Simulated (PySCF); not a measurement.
BrPb, doublet, geometry from GFN2-xTB (such geometries of metal compounds can be far from the true shape) (the spin is typed, not shown lowest) (core potentials on Pb).

The PySCF input:
```python
from pyscf import gto, scf, solvent

mol = gto.Mole()
mol.atom = '''
    Pb   -0.000000   -0.000000   -0.785897
    Br    0.000000    0.000000    1.841245
'''
mol.basis = 'def2-svp'
mol.ecp = {'Pb': 'def2-svp'}
mol.charge = 0
mol.spin = 1
mol.verbose = 4
mol.build()

mf = scf.UHF(mol)
mf = mf.PCM()
mf.with_solvent.method = 'IEF-PCM'
mf.with_solvent.eps = 35.688
mf.kernel()
mf.analyze()
```

Task: Predict the total energy from HF/def2-SVP, IEF-PCM(acetonitrile) in PySCF.

Result: -2764.0061 Eh

Task: What <S^2> does HF/def2-SVP, IEF-PCM(acetonitrile) give?

Result: 0.758

Task: What is the computed number of basis functions (HF/def2-SVP, IEF-PCM(acetonitrile))?

Result: 58

These values belong to the state on which the SCF converged, which isn't shown to be the lowest.
